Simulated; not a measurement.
Species: Si I. Configuration: [He] 2s2 2p5 3s2 3p2 4p1 (not the ground configuration).

All-electron calculation, scalar-relativistic Kohn-Sham, PBE, spin-unpolarised, spherical densities, finite nucleus; Fermi nuclear charge, rms radius 3.1224 fm. Program: a radial shooting solver on a logarithmic mesh with Libxc functionals.

Energy parts (eV):
part                      energy
total                  -7779.176
kinetic                 7799.466
electron-nucleus      -18339.494
Hartree                 3295.907
exchange-correlation    -535.054

Orbitals (lengths in bohr, moments of r in powers of bohr; <r^-3> diverges for s and p1/2):
| orbital | occ. | eigenvalue (eV) | <r^-3> |
|---|---|---|---|
| 1s | 2 | -1821.627 | - |
| 2s | 2 | -164.2847 | - |
| 2p | 5 | -121.4643 | 52.01 |
| 3s | 2 | -18.5342 | - |
| 3p | 2 | -10.3267 | 4.073 |
| 4p | 1 | -1.2527 | 0.2493 |

The highest occupied level is 4p at -1.253 eV. The electron density at the nucleus is 1925 e/bohr^3 (large components only).

Time and hardware: the calculation behind this took 0.1 s of wall time on one thread (processor not recorded).
